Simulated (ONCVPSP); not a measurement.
**Plane-wave convergence, ONCV potential for titanium**

ONCVPSP 4.0.1 input, shortened (lines: element, Z, core and valence counts, functional; n l f; lmax; l rc ep ncon nbas qcut; lloc lpopt rc5 dvloc0; l nproj debl; icmod fcfact rcfact), PBEsol, scalar-relativistic:

```
  Ti 22.00    5    2  -116133      upf
    1    0    2.00
    2    0    2.00
    2    1    6.00
    3    0    2.00
    3    1    6.00
    3    2    2.50
    4    0    1.50
    2
    0    2.95    0.00    4    8    1.70
    1    2.55    0.43    4    8    3.80
    2    2.45    0.00    4    9    6.60
    2    5    2.45    0.00
    0    1    3.40
    1    1    2.10
    2    0    0.40
    0    0.00    0.00
```

Problem. For each optimised wave give the share of its norm inside rc, the residual kinetic energy above qcut (Ha) and the cutoffs (Ha) for errors of 10, 1, 0.1 and 0.01 mHa per electron.

Solution.

```json
{"wave": "4s", "norm inside rc": "0.351", "residual KE": "5.2e-03", "10 mHa": "1.0", "1 mHa": "5.3", "0.1 mHa": "18.0", "0.01 mHa": "21.0"}
{"wave": "p projector 1", "norm inside rc": "0.172", "residual KE": "4.5e-05", "10 mHa": "1.3", "1 mHa": "3.0", "0.1 mHa": "4.4", "0.01 mHa": "27.3"}
{"wave": "3d", "norm inside rc": "0.795", "residual KE": "1.3e-06", "10 mHa": "13.1", "1 mHa": "16.0", "0.1 mHa": "18.2", "0.01 mHa": "19.9"}
```

The occupied waves need 16 Ha and 18 Ha for 1 and 0.1 mHa. Note: ghosts flagged at negative energy: s at -44.2 eV (a further GHOST(-) flag falls on a real empty level of the atom); GHOST(+) flagged for p at 17.0 eV. A true bound ghost makes a file unfit for plane-wave use. 1 of 4 tests not solved or not reliable.

Run time: the ONCVPSP run behind this took 2.9 s (wall time) on one thread (processor not recorded).
